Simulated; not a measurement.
Input:

Input:
```yaml
crystal:
  periodic: [false, false, false]
  atoms:
    - {symbol: Si, position_ang: [-0.24675166, -0.31480560, 0.45207189]}
    - {symbol: H, position_ang: [-0.98134586, -1.21116338, -0.55911929]}
    - {symbol: F, position_ang: [0.49287435, 0.62427130, -0.64109857]}
basis:
  gaussian:
    orbitals: STO-3G
hamiltonian:
  xc: {name: PBE0}
```

Question: What final total energy does it print?

Answer: -384.86826 Eh (PBE0/STO-3G). The basis has 15 functions.
